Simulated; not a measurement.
Ionisation ladder of calcium, from Ca I to Ca XX. Each ion is in the ground configuration listed by NIST, and IE = E(next ion) - E(this ion), with E = 0 for the bare nucleus. Method: Dirac Kohn-Sham, relativistic LDA (MacDonald-Vosko exchange, VWN5 correlation), spin-unpolarised, spherical densities, finite nucleus; open shells fill j = l - 1/2 first; Fermi nuclear charge, rms radius 3.4776 fm; computed with a radial shooting solver on a logarithmic mesh with Libxc functionals.

species,configuration,E (hartree),"IE, Delta-SCF (eV)",-e(HOMO) (eV),HOMO,<r> HOMO (bohr),"IE, NIST (eV)",kind,error (eV)
Ca I,[Ar] 4s2,-678.27823,6.453,3.861,4s1/2,3.98,6.113,exp.,+0.340
Ca II,[Ar] 4s1,-678.04108,11.939,9.164,4s1/2,3.56,11.872,exp.,+0.067
Ca III,[Ar],-677.60234,51.167,42.987,3p3/2,1.26,50.913,exp.,+0.254
Ca IV,[Ne] 3s2 3p5,-675.72200,68.309,59.548,3p3/2,1.21,67.273,semi-emp.,+1.036
Ca V,[Ne] 3s2 3p4,-673.21169,86.538,77.251,3p3/2,1.16,84.3,semi-emp.,+2.198
Ca VI,[Ne] 3s2 3p3,-670.03149,105.75,95.989,3p3/2,1.12,108.8,semi-emp.,-3.0
Ca VII,[Ne] 3s2 3p2,-666.14515,126.45,116.22,3p1/2,1.08,127.2,semi-emp.,-0.8
Ca VIII,[Ne] 3s2 3p1,-661.49812,147.41,136.82,3p1/2,1.05,147.2,exp.,+0.2
Ca IX,[Ne] 3s2,-656.08080,189.63,178.71,3s1/2,0.999,188.5,semi-emp.,+1.1
Ca X,[Ne] 3s1,-649.11195,210.92,200.52,3s1/2,0.977,211.28,semi-emp.,-0.4
Ca XI,[Ne],-641.36092,592.19,558.14,2p3/2,0.322,591.6,semi-emp.,+0.6
Ca XII,[He] 2s2 2p5,-619.59819,662.10,626.70,2p3/2,0.314,658,semi-emp.,+3.9
Ca XIII,[He] 2s2 2p4,-595.26644,734.63,697.94,2p3/2,0.305,729,semi-emp.,+6.0
Ca XIV,[He] 2s2 2p3,-568.26940,809.61,771.73,2p3/2,0.298,817,semi-emp.,-7.6
Ca XV,[He] 2s2 2p2,-538.51675,891.83,852.63,2p1/2,0.289,894.0,semi-emp.,-2.2
Ca XVI,[He] 2s2 2p1,-505.74248,971.37,931.35,2p1/2,0.282,973.7,semi-emp.,-2.3
Ca XVII,[He] 2s2,-470.04519,1085.8,1051.7,2s1/2,0.323,1086.8,semi-emp.,-1.0
Ca XVIII,[He] 2s1,-430.14368,1150.6,1119.5,2s1/2,0.319,1157.7,theory,-7.1
Ca XIX,[He],-387.85915,5136.1,4986.0,1s1/2,0.0762,5128.9,theory,+7.3
Ca XX,1s1,-199.10919,5418.0,5284.5,1s1/2,0.0750,5469.9,theory,-51.8

Reference values: NIST Atomic Spectra Database (exp. = measured, semi-emp. = semi-empirical, theory = theoretical value adopted there). Errors are taken from the NIST values before rounding. The ionisation energy per charge of the ion left behind rises most, in proportion, at Ca XIX ([He]), from 63.923 to 270.32 eV. Against the entries that are not theoretical the mean signed error is +0.5 % and the largest +5.6 %. Spin polarisation and multiplet splitting are left out, so open shells lie too high by an amount that depends on their filling.

Beside tabulated values, note that spin-unpolarised runs miss the spin-polarisation part of the exchange energy of open shells.

Run times: 20 timed runs behind this took 0.01 to 0.08 s of wall time each (median 0.05 s), on one thread (processor not recorded).
